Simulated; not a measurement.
Values are calculated unless marked as measured or tabulated.
The cadmium ion Cd3+, configuration [Kr] 4d9 (the NIST ground configuration). Level of theory: scalar-relativistic Kohn-Sham, PBE, spin-polarised, spherical densities, point nucleus; open shells are filled with parallel spins first (spin-orbit coupling, left out, can overturn this in heavy ions) (a radial shooting solver on a logarithmic mesh with Libxc functionals).

Normalised radial functions P(r) = r R(r), r in bohr:

r         3d down    4s up  5s down
0.003214   0.0001   0.1316   0.0485
0.004912   0.0004   0.1788   0.0659
0.007505   0.0013   0.2303   0.0849
0.01138    0.0042   0.2707   0.0997
0.01739    0.0132   0.2701   0.0995
0.02635    0.0392   0.1820   0.0669
0.04027    0.1118  -0.0347  -0.0131
0.06154    0.2895  -0.3272  -0.1209
0.09328    0.6426  -0.4535  -0.1663
0.1425     1.1906  -0.1034  -0.0345
0.2178     1.6832   0.5549   0.2066
0.3302     1.6612   0.5597   0.1881
0.5045     1.0136  -0.4925  -0.2164
0.7648     0.3316  -1.2479  -0.3634
1.169      0.0436  -0.8199   0.1828
1.786      0.0016  -0.2015   0.7353
2.707      0.0000  -0.0165   0.6289
4.137      0.0000  -0.0003   0.1972
6.27       0.0000  0.0000   0.0182

3d down: eigenvalue -429.60 eV, 0 radial nodes, <r> = 0.335 bohr, 90 % of the charge inside 0.529 bohr. 4s up: eigenvalue -141.83 eV, 3 radial nodes at r = 0.0381, 0.153, 0.426 bohr, <r> = 0.876 bohr, 90 % of the charge inside 1.27 bohr. 5s down (empty): eigenvalue -32.074 eV, 4 radial nodes at r = 0.0381, 0.152, 0.412, 1.05 bohr, <r> = 2.28 bohr, 90 % of the charge inside 3.28 bohr.

The calculation behind this took 0.23 s on one thread (processor not recorded).
